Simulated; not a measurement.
Ligand-field states of trans-Fe(CN)2(en)2 (C6H16FeN6) at its r2SCAN-D4/def2-SVP geometry (relaxed as a singlet).

```xyz
29

Fe    0.0000    0.0001   -0.0001
C    -0.2331   -1.8580    0.4344
N    -0.3764   -2.9974    0.7012
C     0.2333    1.8583   -0.4337
N     0.3776    2.9982   -0.6980
N    -1.2722    0.5060    1.4925
C    -2.5464    0.8921    0.8583
C    -2.8170   -0.0836   -0.2718
N    -1.6500   -0.0652   -1.1731
H    -1.4168   -0.2992    2.1084
H    -0.9295    1.2812    2.0639
H    -3.3929    0.9100    1.5694
H    -2.4133    1.9084    0.4517
H    -2.9027   -1.1070    0.1296
H    -3.7624    0.1684   -0.7868
H    -1.6807    0.7665   -1.7698
H    -1.6769   -0.8878   -1.7792
N     1.2716   -0.5103   -1.4918
C     2.6334   -0.1960   -1.0214
C     2.7297   -0.6131    0.4343
N     1.6505    0.0696    1.1718
H     1.1898   -1.5126   -1.6850
H     1.0890   -0.0066   -2.3623
H     3.4204   -0.6892   -1.6214
H     2.7642    0.8955   -1.1076
H     2.5515   -1.6974    0.5257
H     3.7345   -0.3904    0.8383
H     1.9074    1.0456    1.3456
H     1.5175   -0.3862    2.0769
```

CASSCF(6,5) on the Fe 3d shell in def2-SVP, averaged with equal weights over 5 quintets and 12 triplets and 6 singlets, then SC-NEVPT2; no spin–orbit coupling. The space holds no ligand orbitals and no second d shell, so covalent complexes are described poorly. NEVPT2 shifts the excited states by 0.4 to 1.8 eV; shifts past about 1.5 eV mark a space that is too small, and such energies aren't to be trusted.

Question: Estimate the states' energies above the lowest.

Answer: 
| state | CASSCF (cm⁻¹) | NEVPT2 (cm⁻¹) |
| --- | --- | --- |
| quintet 1 | 938 | 10849 |
| quintet 2 | 1929 | 12146 |
| quintet 3 | 2083 | 12783 |
| quintet 4 | 17992 | 31579 |
| quintet 5 | 22741 | 36916 |
| triplet 1 | 3625 | 7147 |
| triplet 2 | 6888 | 11262 |
| triplet 3 | 7395 | 12088 |
| triplet 4 | 12640 | 17641 |
| triplet 5 | 12951 | 18259 |
| triplet 6 | 15012 | 20201 |
| triplet 7 | 20598 | 28403 |
| triplet 8 | 20781 | 28810 |
| triplet 9 | 24500 | 32626 |
| triplet 10 | 24713 | 33708 |
| triplet 11 | 24848 | 33431 |
| triplet 12 | 25102 | 33582 |
| singlet 1 | 0 | 0 |
| singlet 2 | 12772 | 16403 |
| singlet 3 | 16666 | 21465 |
| singlet 4 | 16771 | 21466 |
| singlet 5 | 26181 | 30599 |
| singlet 6 | 26634 | 30819 |
The lowest NEVPT2 state is a singlet. Run time 4.2 min (2 threads of AMD EPYC 7R13 on a shared host and a share (18 GiB) of an NVIDIA H100 80GB HBM3), peak host memory 2.5 GiB.
